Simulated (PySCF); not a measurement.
Excitations are Tamm–Dancoff values on a coarser integration grid. The basis has no diffuse functions, so Rydberg states are missing or too high.

Z-matrix (Å, degrees):
```
C
C 1 1.3527
S 1 1.7833 2 122.90
C 3 1.7573 1 94.84 2 180.00
C 4 1.3415 3 118.06 1 0.00
H 4 1.0907 5 124.68 1 -180.00
H 5 1.0907 4 124.68 6 0.00
S 5 1.7573 7 117.26 4 -180.00
S 2 1.7833 1 122.90 3 180.00
C 9 1.7573 2 94.84 1 -180.00
C 10 1.3415 9 118.06 2 0.00
H 10 1.0907 11 124.68 2 180.00
H 11 1.0907 10 124.68 12 0.00
S 11 1.7573 13 117.26 10 180.00
```
Charge 0, multiplicity 1.

Question: What is the computed dipole moment, total energy, T1 excitation (TDA), LUMO, S1 excitation (TDA), adiabatic ionisation energy (no zero-point term), HOMO and brightest of the four lowest singlets (TDA) (PBE0-D3(BJ)/def2-SVP // B3LYP-D3(BJ)/def2-SVP (PySCF))?

Answer: 
The dipole moment is 0.00 D by symmetry, as this structure is exactly planar (the free molecule bends easily into a shallow boat, which has a small dipole), and the total energy is -1822.2856 Ha. The T1 excitation (TDA) is 2.48 eV and the LUMO is -0.72 eV. The S1 excitation (TDA) comes out as 2.76 eV and the adiabatic ionisation energy (no zero-point term) is 6.22 eV. The HOMO is -4.78 eV. The brightest of the four lowest singlets (TDA) is 3.77 eV.
